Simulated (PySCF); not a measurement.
C₃H₅NSi₂, SMILES C#CC1=N[SiH2][SiH2]1. Heavy atoms are numbered as in [CH:1]#[C:2][C:3]1=[N:4][SiH2:5][SiH2:6]1. Hydrogens are named by the atom that carries them.

The structure is a stationary point at ωB97X-D3(BJ)/def2-SVP. This is a generated structure with no PubChem entry under its InChIKey; it may be hypothetical.

Computed with M06-2X/def2-TZVP in PySCF.

ESP charges are fitted to the potential on shells at 1.4 to 2.0 van der Waals radii. Atomic charges (e), one atom of each kind:

| atom | Mulliken | meta-Löwdin | IAO | Löwdin | ESP fit |
|---|---|---|---|---|---|
| C1 (CH) | -0.16 | -0.17 | -0.20 | -0.06 | -0.30 |
| C2 | -0.01 | -0.04 | -0.04 | [?] | -0.19 |
| C3 | -0.09 | -0.05 | -0.08 | [?] | 0.52 |
| N4 | -0.26 | -0.45 | -0.52 | [?] | -0.52 |
| Si5 (SiH2) | 0.24 | 0.52 | 0.64 | 0.19 | 0.36 |
| Si6 (SiH2) | 0.09 | 0.32 | 0.43 | [?] | -0.08 |
| H on C1 | 0.21 | 0.18 | 0.21 | 0.13 | 0.29 |
| H on Si5 | -0.01 | -0.09 | -0.12 | -0.03 | -0.05 |
| H on Si6 | 0.00 | -0.07 | -0.10 | -0.02 | 0.01 |

Task: Fill in the missing entries. (An estimate is asked for; the answer gives what the named calculation found.)

Result: 
- C2, Löwdin: -0.10
- C3, Löwdin: -0.34
- N4, Löwdin: 0.03
- Si6 (SiH2), Löwdin: 0.26

Computed Mayer and Wiberg (Löwdin basis) orders of the bonds:
```csv
bond,Mayer,Wiberg
C1–C2,3.03,2.91
C2–C3,1.01,1.30
C3–N4,1.85,2.15
N4–Si5,0.99,1.18
C3–Si6,0.90,1.00
Si5–Si6,0.95,1.06
```
